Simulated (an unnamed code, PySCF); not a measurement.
In(F)(OH)2(SH2) (FH₄InO₂S), SMILES S.[OH][In]([OH])[F] (of its parts, which are bonded in the computed structure), neutral, multiplicity 1.

Coordinates come from a B3LYP-D3(BJ)/def2-SVP optimisation. The def2 effective core potentials stand for the cores of In; spin–orbit coupling is left out. One conformer was computed; it need not be the lowest.

Vertical ionisation energy (IE) and electron affinity (EA) in eV. Rows of orbital energies are one-electron estimates. Where ΔSCF, EOM or ADC give a negative EA the extra electron is unbound and the value depends on the basis.

```json
[
 {"level": "−ε(HOMO), −ε(LUMO), r2SCAN/def2-TZVP (PySCF)", "IE": "7.20", "EA": "2.44"},
 {"level": "−ε(HOMO), −ε(LUMO), PBE/def2-TZVP (PySCF)", "IE": "6.84", "EA": "2.69"},
 {"level": "ΔSCF, CAM-B3LYP/def2-SVPD (unnamed code), final states of multiplicity 2 and 2", "IE": "10.88", "EA": "0.45"},
 {"level": "ΔSCF, PBE/def2-SVPD (unnamed code), final states of multiplicity 2 and 2", "IE": "?", "EA": "?"}
]
```

Problem. Some entries are withheld; supply them. (The exact figures need the calculation; the answer reports its results.)

Solution. 
- ΔSCF, PBE/def2-SVPD (unnamed code), final states of multiplicity 2 and 2, IE: 9.91
- ΔSCF, PBE/def2-SVPD (unnamed code), final states of multiplicity 2 and 2, EA: 0.60

Problem. What vertical singlet–triplet gap does ΔSCF give with CAM-B3LYP/def2-SVPD (unnamed code) and with PBE/def2-SVPD (unnamed code)? (The exact figures need the calculation; the answer reports its results.)

Solution. 5.15 and 4.22 eV (triplet above singlet where positive).
